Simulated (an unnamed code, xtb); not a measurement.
One start, two levels: TiCl2(OH)2, start shape: square planar, trans Cl/O, Cl/O.

```xyz
7

Ti     0.3320    -0.3007     0.1369
O      0.2122     1.3695    -1.3962
H      0.4622     2.2469    -1.0668
O     -1.8239     0.0904     0.7315
H     -2.4848    -0.4148     0.2327
Cl     0.4709    -2.2370     1.9142
Cl     2.8313    -0.7542    -0.5525
```
Charge 0, spin multiplicity 1.

With GFN2-xTB (xtb) the first stationary point (minimum) lies 542.7 kJ/mol below the start; the intended bonds are there, in a shape that is four-coordinate with largest angles of 123° and 108°; point group C2v.

What does PBE0/def2-TZVP, restricted as run in the unnamed code give from the same start?

The same connectivity: the first stationary point (minimum) lies 709.1 kJ/mol below the start; the intended bonds are there, in a shape that is tetrahedral; point group C2v.
Bonds (Å): Ti1–O2 1.768, Ti1–O4 1.768, Ti1–Cl6 2.199, Ti1–Cl7 2.199, O2–H3 0.960, O4–H5 0.960; angles (°): O2–Ti1–O4 107.3, O2–Ti1–Cl6 110.5, O2–Ti1–Cl7 110.4, O4–Ti1–Cl6 110.4, O4–Ti1–Cl7 110.5, Cl6–Ti1–Cl7 107.7, Ti1–O2–H3 133.5, Ti1–O4–H5 133.5.  Bonds are judged by distance (1.2 times the sum of covalent radii, 1.32 for bridging hydrogen, 1.5 where pieces are held stiffly; atoms across a flat four-ring of two O, N, S or halogen bridges, and doubly bridged s-block atoms, are not joined).
